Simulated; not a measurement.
Calculated with an electronic-structure code (gas phase, PBE0-D4/def2-TZVP geometries, no zero-point term in ΔE). CCSD(T)/CBS is the MP2 limit (def2-TZVPP, def2-QZVPP) plus CCSD(T) − MP2 in def2-TZVPP, frozen cores. DFT in def2-TZVPP. B3LYP here is the variant with VWN-RPA as its local correlation; programs differ in this. For Ge outer-core shells are correlated without core-valence functions, which leaves a few kJ/mol of doubt a bond. Scalar relativity is left out up to krypton. One conformer a species, not always the lowest.

`CC(=O)[O][GeH3]` → `[OH][Ge]1([OH])[CH2][CH2]1`  (isomerisation)

`CC(=O)[O][GeH3]`:

Z-matrix (Å, degrees):
```
C
C 1 1.497
H 1 1.092 2 109.6
H 1 1.087 2 110.0 3 121.2
H 1 1.092 2 109.6 3 -117.4
O 2 1.209 1 124.8 3 -120.7
O 2 1.328 1 113.2 3 59.3
Ge 7 1.834 2 112.9 1 -179.9
H 8 1.529 7 109.1 2 62.4
H 8 1.529 7 109.1 2 -62.4
H 8 1.534 7 100.1 2 180.0
```

`[OH][Ge]1([OH])[CH2][CH2]1`:

Z-matrix (Å, degrees):
```
Ge
O 1 1.762
C 1 1.916 2 123.0
O 1 1.772 2 107.0 3 151.6
C 1 1.902 2 119.5 3 -58.0
H 2 0.961 1 110.6 3 -120.6
H 3 1.086 1 119.4 2 4.0
H 3 1.086 1 121.0 2 151.7
H 4 0.960 1 111.6 2 -137.8
H 5 1.085 1 119.6 2 2.8
H 5 1.085 1 119.9 2 -143.6
```

```
             level  ΔE (eV)
          B3LYP-D4     1.00
CCSD(T)/def2-TZVPP     0.74
```

(1) What does CCSD(T)/CBS give? (An estimate is asked.)

Largest T1 diagnostic among the species: 0.014.

Results:

(1) The program gave: +0.64 eV. The listed levels differ from it by 0.36, 0.10 eV.

From PBE to PBE0 (25 % exact exchange), in def2-TZVPP and without D4, ΔE moves by −0.05 eV. In def2-TZVPP, CCSD(T) changes the Hartree–Fock value by −0.52 eV (the triples alone add −0.02 eV) and MP2 changes it by −0.69 eV.

CCSD(T)/CBS has its own doubt, a few kJ/mol and more with outer-core shells, so smaller differences from it don't rank the levels.

Wall-clock times of runs on species here (11 atoms): PBE0-D4/def2-TZVPP single point (2 runs), 3.4 to 3.6 s each; B3LYP-D4/def2-TZVPP single point (2 runs), 5.5 s each; MP2/def2-QZVPP single point (2 runs), 29 to 30 s each; PBE0-D4/def2-TZVP relaxation (2 runs), 36 to 73 s each; PBE0-D4/def2-TZVP vibrational analysis, 3.2 min; CCSD(T)/def2-TZVPP single point (2 runs), 4.9 to 5 min each. They ran on 4 threads of Arm Neoverse V1. The hosts were shared, and the program was a development build.
